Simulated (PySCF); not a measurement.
A geometry optimisation on PtCpMe(PH3), `[CH3][Pt+]1234(<-[PH3])<-[cH]5[cH]->1[cH]->2[cH-]->3[cH]->45`.

Method: PBE0-D3(BJ)/def2-SVP geometry optimisation, gas phase, def2 core potentials past Kr (PySCF 2.14.0). Start geometry: GFN2-xTB. The input is one job of a driver script: a line of settings, then coordinates in Å.

Input:
```
{"job": {"xc": "PBE0", "basis": "def2-SVP", "d3": "d3bj", "grid": 1, "maxiter": 30, "shake": 0.03, "kind": "geom"}, "charge": 0, "multiplicity": 1}
Pt     0.049690     0.025000    -0.324710
C     -1.050390     0.366220     1.783450
C      0.060220     1.164850     1.671750
C      1.310920     0.297000     1.422990
C      0.717830    -1.083700     1.541220
C     -0.659200    -0.986030     1.763070
H     -1.989320     0.727110     2.058340
H      0.230260     2.255230     1.827780
H      2.250310     0.583410     1.547590
H      1.338480    -1.952110     1.644860
H     -1.331530    -1.837330     2.006670
C      1.537490     0.104980    -1.719860
H      1.243420     0.816900    -2.599310
H      1.589090    -0.896180    -2.129830
H      2.443840     0.362530    -1.263860
P     -1.564830     0.054920    -1.890030
H     -2.548430     1.014650    -2.011710
H     -2.466760    -1.041940    -1.997930
H     -1.223860     0.017950    -3.245890
```

Output:
```
step   0  E = -695.22914724  max force = 0.177060
step   1  E = -695.26492210  max force = 0.027830
step   2  E = -695.27012464  max force = 0.013120
step   3  E = -695.27288532  max force = 0.009870
step   4  E = -695.27396842  max force = 0.004086
step   5  E = -695.27412716  max force = 0.003461
step   6  E = -695.27423848  max force = 0.002010
step   7  E = -695.27428082  max force = 0.002037
step   8  E = -695.27432304  max force = 0.001801
step   9  E = -695.27435952  max force = 0.001325
step  10  E = -695.27438785  max force = 0.001377
step  11  E = -695.27441081  max force = 0.001226
step  12  E = -695.27443609  max force = 0.001081
step  13  E = -695.27446677  max force = 0.000967
step  14  E = -695.27449996  max force = 0.000898
step  15  E = -695.27452687  max force = 0.000627
step  16  E = -695.27454438  max force = 0.000623
step  17  E = -695.27455571  max force = 0.000401
optimisation converged
```

Energies in Eh; «max force» is the largest Cartesian gradient component in Eh/bohr.

Task: Give the first gradient maximum in eV/Å.

Result: With 1 Eh/bohr = 51.422 eV/Å, 9.105 eV/Å.

Main results: final energy -695.27456 Eh after 17 steps; dipole 2.50 D.

Task: Give the final coordinates.

Result: 0.134 Å rms from the input after alignment:
```
atom  x, y, z in Å
Pt1   -0.0823    0.1262   -0.3188
C2    -0.8905    0.3326    1.9416
C3     0.2585    1.1413    1.7515
C4     1.3341    0.2600    1.4314
C5     0.8707   -1.1024    1.6152
C6    -0.4863   -1.0516    1.9264
H7    -1.8887    0.6976    2.1825
H8     0.3039    2.2282    1.7838
H9     2.3687    0.5572    1.2591
H10    1.4757   -1.9981    1.4835
H11   -1.1477   -1.9056    2.0682
C12    1.2928    0.0407   -1.8524
H13    1.1372    0.8399   -2.5943
H14    1.2583   -0.9311   -2.3720
H15    2.2986    0.1671   -1.4248
P16   -1.6693    0.1433   -1.8338
H17   -2.6575    1.1669   -1.8158
H18   -2.5575   -0.9635   -1.9506
H19   -1.2813    0.2449   -3.1960
```

Task: Estimate the wall time. Hardware: one thread, Arm Neoverse V1 (aarch64), no GPU (shared host). And the peak memory of the process?

Result: About 7.2 min, with 0.87 GiB resident at the peak, the Python interpreter and its libraries included.
Labels such as C1 count atoms from 1, the log's own numbers from 0.
